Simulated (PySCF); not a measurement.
These are PBE-D3(BJ)/def2-TZVPD // B3LYP-D3(BJ)/def2-TZVPD (PySCF 2.14.0) values and carry that method's errors. All species are isolated molecules in the gas phase. 

Reference species (SMILES): `[BH-]Cl` (excited triplet) (charge -1, multiplicity 3).

The highest occupied spin orbital is 2.65 eV.

Changed species: `[AlH2][B-]Cl` (excited triplet) (X = AlH2, multiplicity 3; the reference has X = H, multiplicity 3).

Q: What does the change do to the highest occupied spin orbital?

A: the highest occupied spin orbital decreases by 1.67 eV, to 0.98 eV. Both orbital energies are above zero: at this level the outermost electron of each anion is unbound and held only by the finite basis, so the two values and their difference depend on the basis set.
